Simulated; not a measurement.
The program was given this input:
Input:
```yaml
crystal:
  periodic: [false, false, false]
  atoms:
    - {symbol: O, position_ang: [0.05490534, 0.78093785, -0.03251581]}
    - {symbol: O, position_ang: [0.03987144, -0.67586595, -0.02806914]}
    - {symbol: H, position_ang: [-0.75821429, -0.84057518, 0.48467963]}
basis:
  gaussian:
    orbitals: 6-311G__.json
hamiltonian:
  xc: {name: BHLYP}
total_charge: -1
```
The basis file holds 6-311G** in the JSON format of the Basis Set Exchange.

**Question.** What does this run give for the total energy, number of basis functions?

**Answer.** 
- total energy = -150.866359 Ha
- number of basis functions = 42

A gas-phase anion may not be bound at this level; its values then depend on the basis.
